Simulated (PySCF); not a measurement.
Spin states and ions at one geometry of [Ac(NH3)]3+

PySCF 2.14.0, RKS r2SCAN, Ac Stuttgart RSC 1997 with ECP60, N def2-SVP, H def2-SVP; non-relativistic Hamiltonian with scalar-relativistic core potentials where named; density fitting; no spin-orbit coupling; singlets restricted, open shells unrestricted. The geometry is relaxed for charge +3, singlet, vacuum:

```xyz
5

Ac    0.0000    0.0000   -0.1387
N     0.0000    0.0000    2.4168
H     0.9350    0.0000    2.8800
H    -0.4675    0.8097    2.8800
H    -0.4675   -0.8098    2.8800
```

Energies count from the relaxed state; an electron taken off or put on is at rest in vacuum. Charges and spins are Mulliken's.

| state | energy (eV) | spin squared | charge on Ac1 (e) | spin on Ac1 (e) | dipole about the centre of mass (D) |
| --- | --- | --- | --- | --- | --- |
| charge +3, singlet, vacuum | 0.00 | 0.00 | 2.54 | 0.00 | 4.14 |
| charge +3, triplet, vacuum | 7.05 | 2.01 | 1.93 | 1.05 | 10.79 |
| charge +2, doublet, vacuum | -15.95 | 0.75 | 1.64 | 1.01 | 3.85 |

What does the state charge +4, doublet, vacuum give?

energy (eV) 28.75, spin squared 0.75, charge on Ac1 (e) 2.86, spin on Ac1 (e) 0.07, dipole about the centre of mass (D) 12.10.

With an electron taken off (doublet) the charges change, summed by element, by Ac +0.32 e, N +0.36 e, H +0.32 e. The vertical ionisation energy is 28.75 eV, against −ε(HOMO) = 24.83 eV of the relaxed state. The level lies 3.9 eV too high, as is usual for semilocal functionals and global hybrids, which keep a self-interaction error.

With an electron put on (doublet) the charges change, summed by element, by Ac -0.90 e, N +0.02 e, H -0.12 e. The vertical electron affinity is 15.95 eV, against −ε(LUMO) = 18.19 eV of the relaxed state.

Open shells may have lower solutions than those found.

No frequency check is given that shows the relaxed geometry to be a minimum.

Time and hardware: 5 timed runs behind this (inputs of 5 atoms) needed 8 to 48 s of wall time each (median 19 s), on 2 threads of Arm Neoverse V1. The hosts were shared, so the times are rough.
